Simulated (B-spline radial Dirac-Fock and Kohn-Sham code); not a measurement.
Model: ΔSCF Dirac-Fock with Breit, self-energy and vacuum polarisation, finite nucleus, configuration average. Program: a B-spline atomic structure program. Free atoms and ions in their tabulated ground configurations, energies from the vacuum level.

Q: Order these levels by binding energy, lowest first.
A. Cm⁷⁺ 4p3/2
B. Ac⁺ 4p3/2
C. Es²⁺ 4s
D. Eu⁶⁺ 3p1/2
E. Xe⁺ 3p1/2
F. Ni⁵⁺ 2p1/2

A: B (945.3 eV), F (987.8 eV), E (1016.4 eV), A (1320.3 eV), D (1716.8 eV), C (1908.4 eV).

Values without a named source are computed, but for edge energies of neutral atoms, which are taken from tables.
